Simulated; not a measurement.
Calculated with an electronic-structure code (gas phase, PBE0-D4/def2-TZVP geometries, no zero-point term in ΔE). CCSD(T)/CBS is the MP2 limit (def2-TZVPP, def2-QZVPP) plus CCSD(T) − MP2 in def2-TZVPP, frozen cores. Functionals use def2-TZVPP. B3LYP here is the variant with VWN-RPA as its local correlation; programs differ in this. One conformer a species, not always the lowest.

`C=C[SiH2][SiH2]C` + `O[SiH2][SiH2][SiH2]F` → `C=C[SiH2][SiH2]O` + `C[SiH2][SiH2][SiH2]F`  (redistribution)

`C=C[SiH2][SiH2]C`:

```xyz
15

C    -0.719   -2.668    0.778
C    -0.038   -1.533    0.918
Si    0.983   -0.764   -0.438
Si    0.016    1.250   -1.149
C    -0.248    2.424    0.293
H    -0.696   -3.238   -0.147
H    -1.326   -3.081    1.579
H    -0.104   -1.014    1.874
H     2.360   -0.485    0.065
H     1.079   -1.729   -1.568
H     0.893    1.889   -2.173
H    -1.290    0.950   -1.804
H    -0.704    3.358   -0.045
H     0.701    2.664    0.778
H    -0.908    1.976    1.040
```

`O[SiH2][SiH2][SiH2]F`:

```xyz
12

O     0.277   -1.811    1.074
Si    1.442   -0.905    0.324
Si    0.250    0.510   -1.107
Si   -1.692    1.122    0.048
F    -2.487    2.273   -0.745
H     0.560   -2.477    1.703
H     2.420   -1.769   -0.398
H     2.217   -0.101    1.314
H    -0.097   -0.181   -2.379
H     1.072    1.712   -1.423
H    -2.610   -0.035    0.199
H    -1.351    1.661    1.390
```

`C=C[SiH2][SiH2]O`:

Z-matrix (Å, degrees):
```
Si
C 1 1.861
Si 1 2.342 2 110.4
H 1 1.490 2 110.8 3 120.6
H 1 1.491 2 109.1 3 -119.8
C 2 1.330 1 123.6 3 115.1
H 2 1.089 1 118.1 3 -63.0
O 3 1.657 1 106.1 2 55.9
H 3 1.494 1 111.6 2 177.0
H 3 1.494 1 110.8 2 -64.5
H 6 1.087 2 121.8 1 1.6
H 6 1.087 2 122.1 1 -178.4
H 8 0.958 3 117.6 1 -178.8
```

`C[SiH2][SiH2][SiH2]F`:

```xyz
14

C    -0.337   -1.460    1.569
Si    0.046   -1.529   -0.265
Si   -0.566    0.480   -1.300
Si    0.676    2.225   -0.356
F     0.637    2.070    1.248
H    -0.021   -2.381    2.064
H    -1.409   -1.334    1.734
H     0.179   -0.619    2.036
H    -0.668   -2.664   -0.915
H     1.507   -1.728   -0.488
H    -2.020    0.751   -1.113
H    -0.278    0.460   -2.763
H     2.102    2.151   -0.771
H     0.152    3.578   -0.681
```

```csv
level,ΔE (kJ/mol),difference from CCSD(T)/CBS
PBE-D4,-2.2,-0.8
r2SCAN-D4,-1.8,-0.4
PBE0-D4,-2.2,-0.8
B3LYP-D4,-2.1,-0.7
ωB97X-V,-2.1,-0.7
ωB97M-V,-1.9,-0.5
B2PLYP,-1.7,-0.3
r2SCAN,-1.7,-0.3
PBE0,-2.0,-0.6
B3LYP,-1.8,-0.4
SCS-MP2/def2-TZVPP,-1.3,0.1
CCSD/def2-TZVPP,-1.4,0.0
MP2/def2-QZVPP,-1.3,0.1
SCS-MP2/def2-QZVPP,-1.3,0.1
HF/CBS(def2),-1.3,0.1
MP2/CBS(def2),-1.4,0.0
CCSD(T)/CBS,-1.4,0
```

Largest T1 diagnostic among the species: 0.013.

CCSD(T)/CBS has its own doubt, a few kJ/mol and more with outer-core shells, so smaller differences from it don't rank the levels.

Wall-clock times of runs on species here (12 to 15 atoms): PBE-D4/def2-TZVPP single point (4 runs), 1.8 to 2.8 s each on 2 to 4 threads, plus one NVIDIA H100 GPU for one of the runs; B3LYP-D4/def2-TZVPP single point (4 runs), 2.4 to 6 s each on 2 to 4 threads, plus one NVIDIA H100 GPU for one of the runs; wB97M-V/def2-TZVPP single point (4 runs), 7 to 14 s each on 2 to 4 threads, plus one NVIDIA H100 GPU for one of the runs; CCSD(T)/def2-TZVPP single point (4 runs), 7 s to 3.9 min each on 2 to 4 threads, plus one NVIDIA H100 GPU for one of the runs. They ran on various AMD EPYC, Arm Neoverse and Intel Xeon processors. The hosts and some GPUs were shared, so the times are rough. The program was a development build.
